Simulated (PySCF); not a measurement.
Someone meant to run PySCF with B3LYP/cc-pVDZ on methyl formate (C₂H₄O₂), singlet, at a GFN2-xTB geometry.

Here is a job for PySCF.
```python
from pyscf import gto, scf, dft

mol = gto.M(
    atom='''
C 
O  1 1.194675
O  1 1.321266 2 126.537563
H  1 1.103072 2 124.721700 3 -179.966284
C  3 1.425667 1 116.192271 4 179.996042
H  5 1.086531 3 106.358968 1 -178.889947
H  5 1.091496 6 110.667113 3 -119.664983
H  5 1.091504 6 110.628110 7 -120.706162
''',
    basis='cc-pvdz',
    verbose=4,
)

mf = dft.RKS(mol)
mf.xc = 'b3lyp'
mf.max_cycle = 3
mf.kernel()
```

Output, abridged:

```
number of shells = 32
number of NR pGTOs = 132
number of NR cGTOs = 76
basis = cc-pvdz
ecp = {}

******** <class 'pyscf.dft.rks.RKS'> ********
method = RKS
initial guess = minao
damping factor = 0
level_shift factor = 0
DIIS = <class 'pyscf.scf.diis.CDIIS'>
diis_start_cycle = 1
diis_space = 8
diis_damp = 0
SCF conv_tol = 1e-09
SCF conv_tol_grad = None
SCF max_cycles = 3
direct_scf = True
direct_scf_tol = 1e-13
XC library pyscf.dft.libxc version 7.1.2
    S. Lehtola, C. Steigemann, M. J. T. Oliveira, and M. A. L. Marques,  SoftwareX 7, 1–5 (2018)
XC functionals = b3lyp
    P. J. Stephens, F. J. Devlin, C. F. Chabalowski, and M. J. Frisch,  J. Phys. Chem. 98, 11623 (1994)
radial grids:
    Treutler-Ahlrichs [JCP 102, 346 (1995); DOI:10.1063/1.469408] (M4) radial grids

becke partition: Becke, JCP 88, 2547 (1988); DOI:10.1063/1.454033
pruning grids: <function nwchem_prune>
grids dens level: 3
symmetrized grids: False
atomic radii adjust function: <function treutler_atomic_radii_adjust>
small_rho_cutoff = 0
Set gradient conv threshold to 3.16228e-05
Initial guess from minao.
tot grids = 95632
init E= -229.575101729393
  HOMO = -0.376823340725955  LUMO = -0.0693161604275971  gap/eV = 8.36770
cycle= 1 E= -228.92609497297  delta_E= 0.649  |g|= 0.885  |ddm|= 2.62
  HOMO = -0.124416984942641  LUMO = 0.066418097721292  gap/eV = 5.19289
cycle= 2 E= -228.49920739688  delta_E= 0.427  |g|= 1.72  |ddm|= 1.79
  HOMO = -0.284769215589714  LUMO = 0.0158050082998176  gap/eV = 8.17904
cycle= 3 E= -229.056902833564  delta_E= -0.558  |g|=  0.3  |ddm|= 1.35
SCF not converged.
SCF energy = -229.056902833564
```

Task: Diagnose this run.

Result: max_cycle is too small for the SCF. The run doesn't converge: `SCF not converged.`. Mend: leave the default of 50.
```diff
 mf.xc = 'b3lyp'
-mf.max_cycle = 3
 mf.kernel()
```
The mended run converges to -229.07465 Eh.
